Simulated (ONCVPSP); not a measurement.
## Pm: variants of one ONCV potential

Base potential:

ONCVPSP 4.0.1 input, shortened (lines: element, Z, core and valence counts, functional; n l f; lmax; l rc ep ncon nbas qcut; lloc lpopt rc5 dvloc0; l nproj debl; icmod fcfact rcfact), LDA (Perdew-Wang 92), scalar-relativistic:

```
  Pm 61.00    9    4  -001012      upf
    1    0    2.00
    2    0    2.00
    2    1    6.00
    3    0    2.00
    3    1    6.00
    3    2   10.00
    4    0    2.00
    4    1    6.00
    4    2   10.00
    4    3    5.00
    5    0    2.00
    5    1    6.00
    6    0    1.00
    3
    0    2.15    0.00    3    7    4.70
    1    2.35    0.00    5    9    6.00
    2    2.00    0.05    4    8    4.60
    3    0.80    0.00    4    8   14.70
    4    5    0.70   -1.00
    0    2    1.60
    1    2    3.20
    2    2    1.20
    3    1    2.20
    3    4.75    1.00
```

Cutoffs, loose and tight: the cutoffs (Ha) at which the residual kinetic energy of the hardest occupied pseudo-wave falls to 1 and 0.1 mHa per electron. They do not see the model core or the augmentation charge, which bear on the density cutoff. Test errors are all-electron minus pseudo excitation energies from the reference, over the configurations 4f5 5s2 5p6 6s2; 4f5 5s2 5p6 6s0; 4f4 5s2 5p6 6s0; 4f4 5s2 5p6 6s2. A dash means not determined; rows that change the core or the reference have their own tests.

A true bound ghost makes a file unfit for plane-wave use even where its test errors are small: the radial tests pick states by their node count and pass the ghost by.

```tsv
change	outcome	cutoff, loose	cutoff, tight	bound ghosts	GHOST(+) flags above zero	largest test error (meV)
base	generated	396 Ha	462 Ha	s, p	s, d	tests left out (the all-electron energies of this program are off by 10 to 40 meV for near-neutral 4f atoms)
d: rc 2.8	generated	396 Ha	462 Ha	s, p	s, d	tests left out (the all-electron energies of this program are off by 10 to 40 meV for near-neutral 4f atoms)
d: rc 1.66	generated	396 Ha	462 Ha	s, p	s, d	tests left out (the all-electron energies of this program are off by 10 to 40 meV for near-neutral 4f atoms)
d: ncon 3, nbas 7	generated	396 Ha	462 Ha	s, p	s, d	tests left out (the all-electron energies of this program are off by 10 to 40 meV for near-neutral 4f atoms)
all radii but the core radius scaled by about 1.18 (s 2.54, p 2.78, d 2.38, f 0.94 bohr); local potential polynomial inside 0.82 bohr (lpopt 5, dvloc0 -1 Ha)	generated	130 Ha	298 Ha	s, p	d	tests left out (the all-electron energies of this program are off by 10 to 40 meV for near-neutral 4f atoms)
core correction Teter function, fcfact 3.75, rcfact 1.1	generated	396 Ha	462 Ha	s, p	s, d	tests left out (the all-electron energies of this program are off by 10 to 40 meV for near-neutral 4f atoms)
core [Xe] 4f4, valence charge 3; reference 5d1 6s2; waves now 6s: rc 2.65 bohr, ncon 4, nbas 8, qcut 2 1/bohr, 2 projectors, debl 3.2 Ha; p scattering state at 0.39 Ha: rc 2.25 bohr, ncon 4, nbas 7, qcut 4.1 1/bohr, 2 projectors, debl 3.7 Ha; 5d: rc 2.20 bohr, ncon 4, nbas 8, qcut 4.4 1/bohr, 2 projectors, debl 0.8 Ha; local potential polynomial inside 1.50 bohr (lpopt 5, dvloc0 3 Ha)	failed: optimize: ERROR ps0norm > uunorm, code will stop	–	–	–	–	–
functional PBEsol	generated	396 Ha	462 Ha	s, p	s, d	tests left out (the all-electron energies of this program are off by 10 to 40 meV for near-neutral 4f atoms)
```

Q: What comes out with this change to the base: s: qcut 4.8; p: qcut 6.1; d: qcut 4.7; f: qcut 15?

A: outcome: generated; cutoff, loose: 389 Ha; cutoff, tight: 450 Ha; bound ghosts: s, p; GHOST(+) flags above zero: s, d; largest test error (meV): tests left out (the all-electron energies of this program are off by 10 to 40 meV for near-neutral 4f atoms).

Q: What comes out with this change to the base: reference 4f4 5s2 5p6; wave 5s+6s: rc 2.15 bohr, ncon 3, nbas 7, qcut 4.7 1/bohr, 2 projectors becomes 5s: rc 2.15 bohr, ncon 3, nbas 7, qcut 4.7 1/bohr, 2 projectors, debl 1.6 Ha?

A: outcome: generated, projector energies reset by the program; cutoff, loose: 400 Ha; cutoff, tight: 478 Ha; bound ghosts: s, p; GHOST(+) flags above zero: s, d; largest test error (meV): -98 over the solved tests; 2 of 4 tests not solved or not reliable.

Time and hardware: 10 timed runs behind this (1 unconverged or failed) lasted 0.46 to 5 s of wall time each (median 4.5 s), on one thread (processor not recorded).
